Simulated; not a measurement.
Geometry (Å), basis def2-TZVP:
```xyz
3

Zn    -1.01826    -1.10228    -0.79751
S      0.05773     0.90170     0.03712
H      0.90756     0.22575     0.79462
```

Output of a run of the program:

```
WARN dft: RAYON_NUM_THREADS=1 ignored (pool sized by the plan → 1); use --threads N
Functional definition: B3LYP
integrals: 0.03 GiB planned
737 factors; integrals over basis functions are off by at most 3.7e-4 eV
mean field: 0.46 GiB planned
mean field evaluation 1: about -59270.9474 eV, gradient 2.5e1 eV
mean field evaluation 2: about -59260.3661 eV, gradient 5.8e1 eV
mean field evaluation 4: about -59273.5741 eV, gradient 2.2e0 eV
mean field evaluation 8: about -59273.6393 eV, gradient 1.3e-1 eV
mean field evaluation 16: about -59273.6394 eV, gradient 4.5e-5 eV
mean field -59273.63942956 eV, -2178.2660719206 hartree, gradient 4.5e-5 eV, S^2 0.755148; 0 other end points of the search recorded, 0 dependent functions left out
the calculation of the forces begins
reference -59273.63962166 eV, -2178.2660789799 hartree; 24, 23 occupied and 67, 68 virtual orbitals, 737 factors
relax step   1: F+E_penalty+E_count = -59273.75299521 eV  Δ(F+E_penalty+E_count) = +0.000e0 eV  max|allowed force component| = 6.870e-1 eV/Å  Δτ_max = 0.0000 Å  (32 SCF iters, accepted)
these checks for a lower state are left out or cut short: starts, cluster_reference, orbital_swaps, neighbouring_geometries, increment
integrals: 0.03 GiB planned
737 factors; integrals over basis functions are off by at most 2.9e-4 eV
mean field: 0.46 GiB planned
mean field -59273.68804177 eV, -2178.2678583862 hartree, gradient 9.4e-6 eV, S^2 0.754254; 0 other end points of the search recorded, 0 dependent functions left out
the calculation of the forces begins
reference -59273.68823290 eV, -2178.2678654101 hartree; 24, 23 occupied and 67, 68 virtual orbitals, 737 factors
relax step   2: F+E_penalty+E_count = -59273.79863565 eV  Δ(F+E_penalty+E_count) = -4.564e-2 eV  max|allowed force component| = 3.339e-1 eV/Å  Δτ_max = 0.1072 Å  (35 SCF iters, accepted)
these checks for a lower state are left out or cut short: starts, cluster_reference, orbital_swaps, neighbouring_geometries, increment
integrals: 0.03 GiB planned
737 factors; integrals over basis functions are off by at most 2.9e-4 eV
mean field: 0.47 GiB planned
mean field evaluation 32: about -59273.7064 eV, gradient 1.9e-5 eV
mean field -59273.70635824 eV, -2178.2685315040 hartree, gradient 1.9e-5 eV, S^2 0.753762; 0 other end points of the search recorded, 0 dependent functions left out
the calculation of the forces begins
reference -59273.70654892 eV, -2178.2685385115 hartree; 24, 23 occupied and 67, 68 virtual orbitals, 737 factors
relax step   3: F+E_penalty+E_count = -59273.81559877 eV  Δ(F+E_penalty+E_count) = -1.696e-2 eV  max|allowed force component| = 1.491e-1 eV/Å  Δτ_max = 0.0419 Å  (36 SCF iters, accepted)
these checks for a lower state are left out or cut short: starts, cluster_reference, orbital_swaps, neighbouring_geometries, increment
integrals: 0.03 GiB planned
737 factors; integrals over basis functions are off by at most 2.9e-4 eV
mean field: 0.47 GiB planned
mean field -59273.70740980 eV, -2178.2685701484 hartree, gradient 1.9e-5 eV, S^2 0.753694; 0 other end points of the search recorded, 0 dependent functions left out
the calculation of the forces begins
reference -59273.70760034 eV, -2178.2685771504 hartree; 24, 23 occupied and 67, 68 virtual orbitals, 737 factors
relax step   4: F+E_penalty+E_count = -59273.81647965 eV  Δ(F+E_penalty+E_count) = -8.809e-4 eV  max|allowed force component| = 4.517e-2 eV/Å  Δτ_max = 0.0091 Å  (29 SCF iters, accepted)
these checks for a lower state are left out or cut short: starts, cluster_reference, orbital_swaps, neighbouring_geometries, increment
integrals: 0.03 GiB planned
737 factors; integrals over basis functions are off by at most 2.9e-4 eV
mean field: 0.47 GiB planned
mean field -59273.70753343 eV, -2178.2685746915 hartree, gradient 1.6e-5 eV, S^2 0.753683; 0 other end points of the search recorded, 0 dependent functions left out
the calculation of the forces begins
reference -59273.70772391 eV, -2178.2685816916 hartree; 24, 23 occupied and 67, 68 virtual orbitals, 737 factors
relax step   5: F+E_penalty+E_count = -59273.81657595 eV  Δ(F+E_penalty+E_count) = -9.630e-5 eV  max|allowed force component| = 2.839e-4 eV/Å  Δτ_max = 0.0023 Å  (29 SCF iters, accepted)
integrals: 0.03 GiB planned
737 factors; integrals over basis functions are off by at most 2.9e-4 eV
mean field: 0.47 GiB planned
mean field evaluation 64: about -59273.7075 eV, gradient 3.8e-4 eV
mean field -59273.70753343 eV, -2178.2685746915 hartree, gradient 1.6e-5 eV, S^2 0.753683; 1 other end points of the search recorded, 0 dependent functions left out
the calculation of the forces begins
reference -59273.70772391 eV, -2178.2685816916 hartree; 24, 23 occupied and 67, 68 virtual orbitals, 737 factors
Total energy: -59273.81676643 eV, -2178.2725889304 hartree
Atom 0 at    -0.957241    -1.038645    -0.748000 Å, force     0.000039     0.000173     0.000026 eV/Å
Atom 1 at     0.023018     0.881669     0.008257 Å, force    -0.000284    -0.000084    -0.000240 eV/Å
Atom 2 at     0.881252     0.182148     0.773976 Å, force     0.000245    -0.000089     0.000214 eV/Å
Dipole moment:    -0.076129    -0.375222    -0.048894 e Å
```

Problem. Write an input that produces this run.

Solution. Several could match; the one computed here: 
Input:
```yaml
crystal:
  periodic: [false, false, false]
  atoms:
    - {symbol: Zn, position_ang: [-1.01826013, -1.10228194, -0.79750854]}
    - {symbol: S, position_ang: [0.05772918, 0.90169946, 0.03712359]}
    - {symbol: H, position_ang: [0.90756017, 0.22575398, 0.79461693]}
basis:
  gaussian:
    orbitals: def2-TZVP
hamiltonian:
  xc: b3lyp
  dispersion: d3bj
magnetization: {spin_polarized: true, initial_magnetization: 1}
relax: {f_tol: 0.002, max_steps: 150}
```
